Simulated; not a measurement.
Input:
A basis named .json is the Basis Set Exchange file of that set.

Input:
```yaml
crystal:
  periodic: [false, false, false]
  atoms:
    - {symbol: Cl, position_ang: [-0.00000000, -0.00000000, -1.39210320]}
    - {symbol: Br, position_ang: [0.00000000, 0.00000000, 0.67616441]}
basis:
  gaussian:
    orbitals: def2-QZVPPD.json
total_charge: 1
magnetization: {spin_polarized: true, initial_magnetization: 1}
correlation: {method: ccsd_t, electrons: outside_noble_gas}
```

Predict the final energy.

-3031.99881 Eh (CCSD(T)/def2-QZVPPD). The basis has 177 functions.
